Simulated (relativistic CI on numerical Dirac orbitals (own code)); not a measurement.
**Am XLI: computed level list**

Calculated at this level of theory: Dirac-Coulomb-Breit CI, separate exchange-only KLI orbitals for each configuration, model QED (radiative potential, 1s self-energy scaled to tabulated hydrogen-like ionisation energies), unscaled Slater integrals (own radial code, finite nucleus).

Configurations in the expansion (outside the closed core [Ar] 3d10): 4s2.4p6.4d10.4f9, 4s2.4p6.4d9.4f10, 4s2.4p6.4d10.4f7.5s2, 4s2.4p5.4d10.4f10, 4s.4p6.4d10.4f10, 4p6.4d10.4f11, 4p6.4d10.4f10.5s. Levels of other configurations are missing.

The lowest level is 4s2.4p6.4d10.4f9 6H°_15/2, with 40 % of that term; Hund's rules for 4s2.4p6.4d10.4f9 give 6H° with J = 15/2, in agreement.

| No. | Configuration | Term | J | E (cm⁻¹) | % | Next component (%) | jj configuration (%) |
| --- | --- | --- | --- | --- | --- | --- | --- |
| 1 | 4s2.4p6.4d10.4f9 | 6H° | 15/2 | 0 | 40 | 37 4I° | 4f7/2^3 (89) |
| 2 | 4s2.4p6.4d10.4f9 | 4F° | 9/2 | 32657 | 39 | 19 2G° | 4f7/2^3 (91) |
| 3 | 4s2.4p6.4d10.4f9 | 4G° | 11/2 | 42687 | 41 | 19 6F° | 4f7/2^3 (85) |
| 4 | 4s2.4p6.4d10.4f9 | 4D° | 3/2 | 61027 | 27 | 27 2P° | 4f7/2^3 (94) |
| 5 | 4s2.4p6.4d10.4f9 | 2D° | 5/2 | 97073 | 27 | 21 2F° | 4f7/2^3 (82) |
| 6 | 4s2.4p6.4d10.4f9 | 6H° | 13/2 | 100513 | 64 | 26 4I° | 4f5/2^5 4f7/2^4 (90) |
| 7 | 4s2.4p6.4d10.4f9 | 2F° | 7/2 | 106318 | 28 | 19 4D° | 4f7/2^3 (66) |
| 8 | 4s2.4p6.4d10.4f9 | 6H° | 15/2 | 116506 | 36 | 21 2L° | 4f5/2^5 4f7/2^4 (85) |
| 9 | 4s2.4p6.4d10.4f9 | 6F° | 11/2 | 122516 | 43 | 25 4G° | 4f5/2^5 4f7/2^4 (87) |
| 10 | 4s2.4p6.4d10.4f9 | 4F° | 7/2 | 129654 | 32 | 24 6F° | 4f5/2^5 4f7/2^4 (93) |
| 11 | 4s2.4p6.4d10.4f9 | 6F° | 9/2 | 130943 | 28 | 25 4G° | 4f5/2^5 4f7/2^4 (88) |
| 12 | 4s2.4p6.4d10.4f9 | 4K° | 17/2 | 144013 | 47 | 24 4L° | 4f5/2^5 4f7/2^4 (99) |
| 13 | 4s2.4p6.4d10.4f9 | 4D° | 1/2 | 147933 | 51 | 28 6F° | 4f5/2^5 4f7/2^4 (94) |
| 14 | 4s2.4p6.4d10.4f9 | 4M° | 21/2 | 148226 | 60 | 34 2N° | 4f5/2^5 4f7/2^4 (96) |
| 15 | 4s2.4p6.4d10.4f9 | 4L° | 19/2 | 151111 | 51 | 24 2M° | 4f5/2^5 4f7/2^4 (97) |
| 16 | 4s2.4p6.4d10.4f9 | 4D° | 5/2 | 151313 | 38 | 35 6F° | 4f5/2^5 4f7/2^4 (89) |
| 17 | 4s2.4p6.4d10.4f9 | 4H° | 13/2 | 169153 | 31 | 18 4K° | 4f5/2^5 4f7/2^4 (93) |
| 18 | 4s2.4p6.4d10.4f9 | 2I° | 11/2 | 174368 | 23 | 19 2H° | 4f5/2^5 4f7/2^4 (83) |
| 19 | 4s2.4p6.4d10.4f9 | 4G° | 5/2 | 174748 | 24 | 22 4P° | 4f5/2^5 4f7/2^4 (81) |
| 20 | 4s2.4p6.4d10.4f9 | 2H° | 9/2 | 176375 | 26 | 16 4F° | 4f5/2^5 4f7/2^4 (85) |
| 21 | 4s2.4p6.4d10.4f9 | 4P° | 3/2 | 184785 | 33 | 17 6P° | 4f5/2^5 4f7/2^4 (92) |
| 22 | 4s2.4p6.4d10.4f9 | 2K° | 15/2 | 187663 | 38 | 21 4I° | 4f5/2^5 4f7/2^4 (94) |
| 23 | 4s2.4p6.4d10.4f9 | 6P° | 7/2 | 191474 | 31 | 25 4D° | 4f5/2^5 4f7/2^4 (72) |
| 24 | 4s2.4p6.4d10.4f9 | 2H° | 9/2 | 194045 | 35 | 26 2G° | 4f5/2^5 4f7/2^4 (94) |
| 25 | 4s2.4p6.4d10.4f9 | 4F° | 3/2 | 201061 | 40 | 34 2D° | 4f5/2^5 4f7/2^4 (89) |
| 26 | 4s2.4p6.4d10.4f9 | 4G° | 7/2 | 202713 | 33 | 20 2F° | 4f5/2^5 4f7/2^4 (87) |
| 27 | 4s2.4p6.4d10.4f9 | 2F° | 5/2 | 202867 | 30 | 26 4F° | 4f5/2^5 4f7/2^4 (92) |
| 28 | 4s2.4p6.4d10.4f9 | 6H° | 11/2 | 203659 | 23 | 22 4I° | 4f5/2^5 4f7/2^4 (63) |
| 29 | 4s2.4p6.4d10.4f9 | 2I° | 13/2 | 216281 | 42 | 23 2K° | 4f5/2^5 4f7/2^4 (91) |
| 30 | 4s2.4p6.4d10.4f9 | 6H° | 11/2 | 226207 | 31 | 30 4G° | 4f5/2^4 4f7/2^5 (68) |
| 31 | 4s2.4p6.4d10.4f9 | 2L° | 17/2 | 231461 | 42 | 20 4L° | 4f5/2^5 4f7/2^4 (72) |
| 32 | 4s2.4p6.4d10.4f9 | 6F° | 9/2 | 233207 | 36 | 27 6H° | 4f5/2^4 4f7/2^5 (89) |
| 33 | 4s2.4p6.4d10.4f9 | 4M° | 15/2 | 243635 | 26 | 25 4I° | 4f5/2^4 4f7/2^5 (90) |
| 34 | 4s2.4p6.4d10.4f9 | 4I° | 13/2 | 245171 | 36 | 17 2K° | 4f5/2^5 4f7/2^4 (60) |
| 35 | 4s2.4p6.4d10.4f9 | 2G° | 7/2 | 247933 | 30 | 25 6F° | 4f5/2^4 4f7/2^5 (56) |
| 36 | 4s2.4p6.4d10.4f9 | 4F° | 5/2 | 248157 | 26 | 26 6F° | 4f5/2^4 4f7/2^5 (75) |
| 37 | 4s2.4p6.4d10.4f9 | 4H° | 11/2 | 249080 | 27 | 20 2H° | 4f5/2^5 4f7/2^4 (68) |
| 38 | 4s2.4p6.4d10.4f9 | 4G° | 9/2 | 251591 | 34 | 20 2H° | 4f5/2^5 4f7/2^4 (74) |
| 39 | 4s2.4p6.4d10.4f9 | 6F° | 3/2 | 253248 | 52 | 20 2P° | 4f5/2^4 4f7/2^5 (82) |
| 40 | 4s2.4p6.4d10.4f9 | 2F° | 7/2 | 253323 | 41 | 19 4H° | 4f5/2^4 4f7/2^5 (50) |
| 41 | 4s2.4p6.4d10.4f9 | 2I° | 13/2 | 257926 | 31 | 18 4K° | 4f5/2^4 4f7/2^5 (59) |
| 42 | 4s2.4p6.4d10.4f9 | 4K° | 17/2 | 259939 | 42 | 39 4M° | 4f5/2^4 4f7/2^5 (98) |
| 43 | 4s2.4p6.4d10.4f9 | 4M° | 19/2 | 261794 | 70 | 13 4L° | 4f5/2^4 4f7/2^5 (97) |
| 44 | 4s2.4p6.4d10.4f9 | 4K° | 15/2 | 263156 | 41 | 37 2K° | 4f5/2^5 4f7/2^4 (63) |
| 45 | 4s2.4p6.4d10.4f9 | 2H° | 9/2 | 264241 | 36 | 17 4G° | 4f5/2^5 4f7/2^4 (77) |
| 46 | 4s2.4p6.4d10.4f9 | 4D° | 7/2 | 267510 | 29 | 27 4F° | 4f5/2^5 4f7/2^4 (56) |
| 47 | 4s2.4p6.4d10.4f9 | 6H° | 5/2 | 268485 | 26 | 23 6P° | 4f5/2^4 4f7/2^5 (58) |
| 48 | 4s2.4p6.4d10.4f9 | 4P° | 1/2 | 273647 | 68 | 26 6F° | 4f5/2^4 4f7/2^5 (90) |
| 49 | 4s2.4p6.4d10.4f9 | 4P° | 5/2 | 279413 | 25 | 20 2D° | 4f5/2^5 4f7/2^4 (63) |
| 50 | 4s2.4p6.4d10.4f9 | 4P° | 3/2 | 280451 | 37 | 17 4D° | 4f5/2^5 4f7/2^4 (84) |
| 51 | 4s2.4p6.4d10.4f9 | 6P° | 7/2 | 281566 | 31 | 22 4F° | 4f5/2^4 4f7/2^5 (62) |
| 52 | 4s2.4p6.4d10.4f9 | 4G° | 11/2 | 282390 | 24 | 23 2I° | 4f5/2^4 4f7/2^5 (61) |
| 53 | 4s2.4p6.4d10.4f9 | 2O° | 21/2 | 283384 | 40 | 34 4M° | 4f5/2^4 4f7/2^5 (94) |
| 54 | 4s2.4p6.4d10.4f9 | 4I° | 13/2 | 285529 | 31 | 23 4L° | 4f5/2^4 4f7/2^5 (90) |
| 55 | 4s2.4p6.4d10.4f9 | 2M° | 19/2 | 286300 | 39 | 30 2N° | 4f5/2^4 4f7/2^5 (98) |
| 56 | 4s2.4p6.4d10.4f9 | 4I° | 15/2 | 287921 | 34 | 24 4K° | 4f5/2^4 4f7/2^5 (78) |
| 57 | 4s2.4p6.4d10.4f9 | 2H° | 11/2 | 291344 | 22 | 19 4H° | 4f5/2^5 4f7/2^4 (51) |
| 58 | 4s2.4p6.4d10.4f9 | 4I° | 9/2 | 293975 | 27 | 25 2G° | 4f5/2^4 4f7/2^5 (83) |
| 59 | 4s2.4p6.4d10.4f9 | 4F° | 5/2 | 294928 | 28 | 25 4D° | 4f5/2^5 4f7/2^4 (51) |
| 60 | 4s2.4p6.4d10.4f9 | 6P° | 3/2 | 298087 | 31 | 29 2D° | 4f5/2^4 4f7/2^5 (80) |
| 61 | 4s2.4p6.4d10.4f9 | 4F° | 7/2 | 298685 | 42 | 28 4H° | 4f5/2^4 4f7/2^5 (83) |
| 62 | 4s2.4p6.4d10.4f9 | 4G° | 5/2 | 303255 | 43 | 30 4F° | 4f5/2^4 4f7/2^5 (88) |
| 63 | 4s2.4p6.4d10.4f9 | 4G° | 9/2 | 303697 | 33 | 24 4F° | 4f5/2^4 4f7/2^5 (86) |
| 64 | 4s2.4p6.4d10.4f9 | 4K° | 11/2 | 304426 | 27 | 27 4I° | 4f5/2^4 4f7/2^5 (86) |
| 65 | 4s2.4p6.4d10.4f9 | 2L° | 17/2 | 306152 | 51 | 32 2M° | 4f5/2^4 4f7/2^5 (89) |
| 66 | 4s2.4p6.4d10.4f9 | 4I° | 13/2 | 306208 | 32 | 28 2I° | 4f5/2^5 4f7/2^4 (75) |
| 67 | 4s2.4p6.4d10.4f9 | 2P° | 3/2 | 306421 | 29 | 25 2D° | 4f5/2^5 4f7/2^4 (67) |
| 68 | 4s2.4p6.4d10.4f9 | 4K° | 15/2 | 309107 | 29 | 21 2L° | 4f5/2^4 4f7/2^5 (86) |
| 69 | 4s2.4p6.4d10.4f9 | 2H° | 11/2 | 310675 | 27 | 24 4G° | 4f5/2^4 4f7/2^5 (77) |
| 70 | 4s2.4p6.4d10.4f9 | 2O° | 23/2 | 311284 | 100 |  | 4f5/2^4 4f7/2^5 (100) |

Energies count from the lowest computed level; ° marks odd parity. Filled j subshells are mostly left out of the jj labels.

The mean weight of the leading LS term, summed over parents, in these 70 levels is 37 %, and that of the leading jj configuration (from the same eigenvectors) 81 %, so the LS labels are nominal.

At this charge energies of transitions that change n are usually good to better than 1 %, and those within a shell (Δn = 0) to a few per cent. Terms inside the open d or f shell come out too wide with unscaled integrals, by 10 to 20 % near the neutral atom and by less at high charge.

LS names give the leading component of a level, which can be under half, so a name can repeat, a term be missing and a line seem to break the LS rules.

The run behind this needed 1.5 s on one thread (processor not recorded).
